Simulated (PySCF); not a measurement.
C₄F₅, charge +1, singlet, geometry from GFN2-xTB (a state made from the parent by changing its charge); DF-PBE/aug-pcseg-1 (PySCF).

Input for PySCF:
```python
from pyscf import gto, scf, dft

mol = gto.Mole()
mol.atom = '''
    F     2.743198    0.804244    0.245972
    C     1.899243   -0.147190    0.458655
    F     2.364052   -1.087245    1.208969
    C     0.640062   -0.098605    0.058325
    C    -0.526683   -0.196664   -0.593644
    F    -0.634069   -0.775430   -1.772718
    C    -1.743915    0.320394   -0.057298
    F    -2.851232    0.235366   -0.660275
    F    -1.801087    0.904442    1.067360
'''
mol.basis = 'aug-pcseg-1'
mol.charge = 1
mol.spin = 0
mol.verbose = 4
mol.build()

mf = dft.RKS(mol)
mf.xc = 'pbe'
mf = mf.density_fit(auxbasis='def2-universal-jkfit')
mf.kernel()
```

What the program printed (banner, timings and long lists left out):

```
PySCF version 2.14.0

[INPUT] verbose = 4
[INPUT] num. atoms = 9
[INPUT] num. electrons = 68
[INPUT] charge = 1
[INPUT] spin (= nelec alpha-beta = 2S) = 0
[INPUT] symmetry False subgroup None
[INPUT] Mole.unit = angstrom
[INPUT] Symbol           X                Y                Z      unit          X                Y                Z       unit  Magmom
[INPUT]  1 F      2.743198000000   0.804244000000   0.245972000000 AA    5.183892925455   1.519800897325   0.464819714312 Bohr   0.0
[INPUT]  2 C      1.899243000000  -0.147190000000   0.458655000000 AA    3.589049113997  -0.278148788275   0.866732335662 Bohr   0.0
[INPUT]  3 F      2.364052000000  -1.087245000000   1.208969000000 AA    4.467410824230  -2.054595280303   2.284620303089 Bohr   0.0
[INPUT]  4 C      0.640062000000  -0.098605000000   0.058325000000 AA    1.209541882741  -0.186336444513   0.110218276215 Bohr   0.0
[INPUT]  5 C     -0.526683000000  -0.196664000000  -0.593644000000 AA   -0.995286624464  -0.371641098561  -1.121824575491 Bohr   0.0
[INPUT]  6 F     -0.634069000000  -0.775430000000  -1.772718000000 AA   -1.198216754077  -1.465350328771  -3.349951516087 Bohr   0.0
[INPUT]  7 C     -1.743915000000   0.320394000000  -0.057298000000 AA   -3.295521734521   0.605456911954  -0.108277527485 Bohr   0.0
[INPUT]  8 F     -2.851232000000   0.235366000000  -0.660275000000 AA   -5.388047597596   0.444777279034  -1.247738916897 Bohr   0.0
[INPUT]  9 F     -1.801087000000   0.904442000000   1.067360000000 AA   -3.403561156515   1.709147675554   2.017018076316 Bohr   0.0

nuclear repulsion = 437.490498233915
number of shells = 27
number of NR pGTOs = 306
number of NR cGTOs = 207
basis = aug-pcseg-1
ecp = {}

******** <class 'pyscf.df.df_jk.DFRKS'> ********
method = DFRKS
initial guess = minao
damping factor = 0
level_shift factor = 0
DIIS = <class 'pyscf.scf.diis.CDIIS'>
diis_start_cycle = 1
diis_space = 8
diis_damp = 0
SCF conv_tol = 1e-09
SCF conv_tol_grad = None
SCF max_cycles = 50
direct_scf = False
XC library pyscf.dft.libxc version 7.1.2
    S. Lehtola, C. Steigemann, M. J. T. Oliveira, and M. A. L. Marques,  SoftwareX 7, 1–5 (2018)
XC functionals = pbe
    J. P. Perdew, K. Burke, and M. Ernzerhof,  Phys. Rev. Lett. 77, 3865 (1996)
    J. P. Perdew, K. Burke, and M. Ernzerhof,  Phys. Rev. Lett. 78, 1396 (1997)
    J. P. Perdew, K. Burke, and M. Ernzerhof,  Phys. Rev. Lett. 77, 3865 (1996)
    J. P. Perdew, K. Burke, and M. Ernzerhof,  Phys. Rev. Lett. 78, 1396 (1997)
radial grids:
    Treutler-Ahlrichs [JCP 102, 346 (1995); DOI:10.1063/1.469408] (M4) radial grids

becke partition: Becke, JCP 88, 2547 (1988); DOI:10.1063/1.454033
pruning grids: <function nwchem_prune>
grids dens level: 3
symmetrized grids: False
atomic radii adjust function: <function treutler_atomic_radii_adjust>
small_rho_cutoff = 0
Set gradient conv threshold to 3.16228e-05
Initial guess from minao.
tot grids = 127784
init E= -652.463709170148
  HOMO = -0.277988108046815  LUMO = -0.160120838809753  gap/eV = 3.20733
cycle= 1 E= -650.296258786973  delta_E= 2.17  |g|= 0.891  |ddm|= 6.54
  HOMO = -0.450918217794042  LUMO = -0.44351659922717  gap/eV = 0.20141
cycle= 2 E= -648.641044301984  delta_E= 1.66  |g|= 2.51  |ddm|= 5.95
  HOMO = -0.5165790368277  LUMO = -0.39111976545342  gap/eV = 3.41392
cycle= 3 E= -650.306725322743  delta_E= -1.67  |g|= 0.729  |ddm|= 5.35
  HOMO = -0.47180119715674  LUMO = -0.405416549892597  gap/eV = 1.80642
cycle= 4 E= -650.458178195772  delta_E= -0.151  |g|= 0.223  |ddm|= 2.63
  HOMO = -0.476121839202591  LUMO = -0.408816804237795  gap/eV = 1.83146
cycle= 5 E= -650.463849658155  delta_E= -0.00567  |g|= 0.189  |ddm|= 0.935
  HOMO = -0.468747466342925  LUMO = -0.403146287964084  gap/eV = 1.78510
cycle= 6 E= -650.470763480513  delta_E= -0.00691  |g|= 0.0537  |ddm|= 0.373
  HOMO = -0.473126093615021  LUMO = -0.404887587956379  gap/eV = 1.85686
cycle= 7 E= -650.471407735142  delta_E= -0.000644  |g|= 0.0264  |ddm|= 0.156
  HOMO = -0.472506091416232  LUMO = -0.404886289276301  gap/eV = 1.84003
cycle= 8 E= -650.471575682895  delta_E= -0.000168  |g|= 0.00682  |ddm|= 0.0607
  HOMO = -0.472427614143547  LUMO = -0.404903899771018  gap/eV = 1.83741
cycle= 9 E= -650.471583079148  delta_E= -7.4e-06  |g|= 0.00238  |ddm|= 0.0111
  HOMO = -0.472246139939588  LUMO = -0.404747610924354  gap/eV = 1.83673
cycle= 10 E= -650.471584327234  delta_E= -1.25e-06  |g|= 0.000646  |ddm|= 0.00455
  HOMO = -0.472266487647458  LUMO = -0.404779561065749  gap/eV = 1.83641
cycle= 11 E= -650.471584394246  delta_E= -6.7e-08  |g|= 0.0003  |ddm|= 0.000967
  HOMO = -0.472273019336217  LUMO = -0.404798054535854  gap/eV = 1.83609
cycle= 12 E= -650.471584410416  delta_E= -1.62e-08  |g|= 4.76e-05  |ddm|= 0.000642
  HOMO = -0.47227259626594  LUMO = -0.404793302982276  gap/eV = 1.83621
cycle= 13 E= -650.471584411131  delta_E= -7.16e-10  |g|= 4.57e-06  |ddm|= 0.000121
  HOMO = -0.472273146669353  LUMO = -0.404793090797511  gap/eV = 1.83623
Extra cycle  E= -650.4715844111  delta_E= 3.09e-11  |g|= 1.09e-05  |ddm|= 5.88e-05
converged SCF energy = -650.4715844111
```
